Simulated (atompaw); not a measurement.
Pseudopotential generation for arsenic: PAW (atompaw), PBE, scalar-relativistic.

- Element: arsenic
- Generator: atompaw 4.2.0.5
- Type: PAW
- Functional: PBE
- Relativity: scalar-relativistic
- Frozen core: [Ar] 3d10
- Valence charge: 5
- Reference configuration: 4s2 4p3
- Partial waves: 4s (bound): rc 2.30 bohr; 4s channel at -0.75 Ry: rc 2.30 bohr; 4p (bound): rc 2.30 bohr; 4p channel at 0.55 Ry: rc 2.30 bohr
- Local potential: bessel scheme, radius 1.50 bohr
- Core correction: smooth core density matched at 1.85 bohr
- Augmentation charge: besselshape compensation charge, radius 2.05 bohr; PAW radius 2.30 bohr; waves and projectors: modrrkj vanderbiltortho

All-electron outer shells of the reference configuration (PBE, scalar-relativistic, ld1.x):

```
shell  level (eV)  outermost node (bohr)  outermost maximum (bohr)
   3p     -133.68                   0.22                      0.52
   3d      -40.65                      –                      0.47
   4s      -14.49                   0.73                      1.61
   4p       -5.19                   0.78                      2.00
```

(1) Does this generation succeed?

Results:

(1) No. atompaw 4.2.0.5 stopped with "atompaw: The overlap operator has at least one negative eigenvalue!": the overlap operator built from these waves and projectors is not positive definite.

Time and hardware: the atompaw run behind this lasted 7.1 s of wall time on one thread (processor not recorded).
